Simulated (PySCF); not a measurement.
technetium atom (Tc), sextet (all electrons, no relativity); PySCF with TPSS/3-21G.

A correct input:

Input for PySCF:
```python
from pyscf import gto, scf, dft

mol = gto.M(
    atom='''
Tc    0.00000000    0.00000000    0.00000000
''',
    basis='3-21g',
    spin=5,
    verbose=4,
)

mf = dft.UKS(mol)
mf.xc = 'tpss'
mf.kernel()
```

It converges to -4186.80306 Eh.

Edit:
```diff
     spin=5,
+    charge=1,
 )
```

What happens when this is run?

The charge was typed as 1. The program stops before any SCF cycle: `RuntimeError: Electron number 42 and spin 5 are not consistent`.

Edit:
```diff
 mf = dft.UKS(mol)
-mf.xc = 'tpss'
+mf.xc_code = 'tpss'
 mf.kernel()
```

What happens when this is run?

The functional was set on a name that is no attribute, so the default LDA ran. The run doesn't converge: `SCF not converged.`.

Edit:
```diff
     basis='3-21g',
-    spin=5,
+    spin=6,
 )
```

What does the program do after this edit?

spin was given the multiplicity 2S+1, but PySCF reads 2S. The program stops before any SCF cycle: `RuntimeError: Electron number 43 and spin 6 are not consistent`.

Edit:
```diff
     basis='3-21g',
-    spin=5,
+    spin=7,
 )
```

What happens when this is run?

The spin was typed as 7, another state of the same parity. The run ends without an error, but with the wrong result: -4186.71717 Eh against -4186.80306 Eh for the correct input (53.89 kcal/mol). Signs: electrons (alpha, beta) 25, 18 in place of 24, 19; <S^2> 15.75 in place of 8.75.
